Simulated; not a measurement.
A set of 12 reactions (ligand exchange), with CCSD(T)/CBS values in kJ/mol:

| reaction | ΔE |
| --- | --- |
| `[Cl][SnH3]` + `N=C=O` → `O=C=[N][SnH3]` + HCl | 41.6 |
| `F[Si]O[SiH3]` + NH₃ → `N[Si]F` + `O[SiH3]` | 52.9 |
| `[AlH2][SiH2]C[SiH3]` + H₂Se → `[SiH3]C[SiH2][SeH]` + `[AlH3]` | -55.5 |
| `[F][AlH][S][SiH3]` + HBr → `[SiH3]Br` + `[F][AlH][SH]` | -31.1 |
| `O=C(O)O[SiH2][SiH3]` + `BNC=C` → `BN(C=C)[SiH2][SiH3]` + `O=C(O)O` | 50.0 |
| `B[SiH](F)BCl` + `CCO` → `CCOBCl` + `B[SiH2]F` | -165.8 |
| `[SiH3][AlH][GeH3]` + `NC(N)(F)F` → `NC(F)(F)N[SiH3]` + `[AlH2][GeH3]` | -35.0 |
| `CC(O)O[SiH3]` + `N[SiH](O)F` → `O[SiH](F)N[SiH3]` + `CC(O)O` | 24.2 |
| `BCB(O)F` + `CC(N)O` → `BNC(C)O` + `CB(O)F` | -145.9 |
| `[SiH3][CH2][AlH][Br]` + `N[SiH](F)Br` → `F[SiH](Br)N[SiH3]` + `[CH3][AlH][Br]` | -43.8 |
| `CC(C)(C)[O][Zn][F]` + `OB(O)O` → `OB(O)[O][Zn][F]` + `CC(C)(C)O` | -0.2 |
| `C[SiH2]/N=C/F` + `[SH][SbH2]` → `C[SiH2][S][SbH2]` + `N=CF` | -14.7 |

Program: an electronic-structure code. Geometries: PBE0-D4/def2-TZVP. ΔE: electronic, gas phase. CCSD(T)/CBS adds triple-zeta CCSD(T) − MP2 to the extrapolated MP2 energy (def2 sets, frozen cores). This one scheme is used for every species. Functionals use def2-TZVPP. B3LYP here is the variant with VWN-RPA as its local correlation; programs differ in this. Elements past krypton have def2 core potentials. For Br, Ge, Sb, Se, Sn outer-core shells are correlated without core-valence functions, which leaves a few kJ/mol of doubt a bond. Scalar relativity is left out up to krypton. One conformer a species, not always the lowest.

Q: Give the mean, mean absolute and largest difference (level minus CCSD(T)/CBS, kJ/mol) for: PBE-D4, PBE0-D4, B3LYP-D4, ωB97X-V, ωB97M-V, B2PLYP, PBE, r2SCAN, HF/def2-TZVPP, MP2/def2-TZVPP, SCS-MP2/def2-TZVPP, CCSD(T)/def2-TZVPP, HF/def2-QZVPP, MP2/def2-QZVPP. (Estimate.)

A: Computed: 
```json
{"level": "PBE-D4", "mean": "5.9", "mean absolute": "8.0", "largest": "21.3"}
{"level": "PBE0-D4", "mean": "3.7", "mean absolute": "5.6", "largest": "15.0"}
{"level": "B3LYP-D4", "mean": "1.4", "mean absolute": "3.1", "largest": "6.5"}
{"level": "ωB97X-V", "mean": "1.0", "mean absolute": "1.7", "largest": "5.2"}
{"level": "ωB97M-V", "mean": "0.0", "mean absolute": "2.2", "largest": "-7.1"}
{"level": "B2PLYP", "mean": "0.1", "mean absolute": "3.8", "largest": "9.4"}
{"level": "PBE", "mean": "6.3", "mean absolute": "8.2", "largest": "22.5"}
{"level": "r2SCAN", "mean": "3.5", "mean absolute": "4.3", "largest": "10.7"}
{"level": "HF/def2-TZVPP", "mean": "-3.3", "mean absolute": "10.8", "largest": "-23.1"}
{"level": "MP2/def2-TZVPP", "mean": "-3.1", "mean absolute": "3.7", "largest": "-9.2"}
{"level": "SCS-MP2/def2-TZVPP", "mean": "-3.2", "mean absolute": "4.5", "largest": "-10.3"}
{"level": "CCSD(T)/def2-TZVPP", "mean": "-0.3", "mean absolute": "2.1", "largest": "-6.4"}
{"level": "HF/def2-QZVPP", "mean": "-3.3", "mean absolute": "11.5", "largest": "-23.2"}
{"level": "MP2/def2-QZVPP", "mean": "-2.9", "mean absolute": "3.4", "largest": "-10.7"}
```

The largest T1 diagnostic in the set is 0.018, for `N=C=O` (customary mark 0.02).

CCSD(T)/CBS is a level of theory with its own doubt, and the functionals carry their triple-zeta basis error, so these figures describe this set and don't rank the functionals.

Wall times of runs on species here (2 to 16 atoms): PBE-D4/def2-TZVPP single point (48 runs), 0.25 to 13 s each on 2 to 4 threads, plus one NVIDIA H100 GPU for 3 of the runs; B3LYP-D4/def2-TZVPP single point (48 runs), 0.25 to 19 s each on 2 to 4 threads, plus one NVIDIA H100 GPU for 3 of the runs; wB97X-V/def2-TZVPP single point (48 runs), 0.6 to 29 s each on 2 to 4 threads, plus one NVIDIA H100 GPU for 3 of the runs; CCSD(T)/def2-QZVPP single point (14 runs), 0.95 s to 5.7 min each on 2 to 4 threads, plus one NVIDIA H100 GPU for 4 of the runs; MP2/def2-QZVPP single point (32 runs), 3.3 to 69 s each on 2 to 4 threads, plus one NVIDIA H100 GPU for 2 of the runs; PBE0-D4/def2-TZVP vibrational analysis (37 runs), 1.5 s to 7.1 min each on 2 to 4 threads, plus one NVIDIA H100 GPU for 2 of the runs. They ran on various AMD EPYC, Arm Neoverse and Intel Xeon processors (where recorded). Some hosts and some GPUs were shared, so the times are rough. The program was a development build.
